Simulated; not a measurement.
The numbers below are computed, except where a source is named.
The tellurium ion Te4+, configuration [Kr] 4d9 5s2 4f1 (not the ground configuration).

Level of theory: Dirac Kohn-Sham, PBE, spin-unpolarised, spherical densities, finite nucleus; open shells fill j = l - 1/2 first; Fermi nuclear charge, rms radius 4.7423 fm (a radial shooting solver on a logarithmic mesh with Libxc functionals).

Energy parts (eV):
part                       energy
total                 -184788.597
kinetic                195426.858
electron-nucleus      -446467.535
Hartree                 70995.521
exchange-correlation    -4743.441

Orbitals (lengths in bohr, moments of r in powers of bohr; r(max) is where P^2 peaks):
orbital,occ.,eigenvalue (eV),<r^2>,r(max),small-component weight
1s1/2,2,-31658.54,0.001048,0.01793,3.66e-02
2s1/2,2,-4898.761,0.01688,0.1015,7.80e-03
2p1/2,2,-4593.353,0.01250,0.07795,7.83e-03
2p3/2,4,-4318.840,0.01379,0.08265,7.45e-03
3s1/2,2,-1016.696,0.1184,0.2927,2.29e-03
3p1/2,2,-891.1173,0.1132,0.2791,2.24e-03
3p3/2,4,-839.9020,0.1214,0.2897,2.13e-03
3d3/2,4,-618.4627,0.1028,0.2360,2.02e-03
3d5/2,6,-607.7455,0.1052,0.2390,1.99e-03
4s1/2,2,-214.5617,0.6538,0.6998,6.50e-04
4p1/2,2,-171.1640,0.7208,0.7195,5.90e-04
4p3/2,4,-161.2817,0.7714,0.7434,5.59e-04
4d3/2,4,-91.5711,1.026,0.7986,4.24e-04
4d5/2,5,-90.0255,1.049,0.8070,4.16e-04
4f5/2,1,-23.4338,5.005,1.447,1.10e-04
4f7/2,0,-23.3820,5.046,1.460,1.09e-04
5s1/2,2,-55.9132,3.741,1.672,1.40e-04

The highest occupied level is 4f5/2 at -23.434 eV. The density falls to 0.001 e/bohr^3 at r = 3.54 bohr. The electron density at the nucleus is 2.28e+05 e/bohr^3.

Time and hardware: the run behind this needed 0.11 s on one thread of Arm Neoverse V2. The host was shared with other jobs.
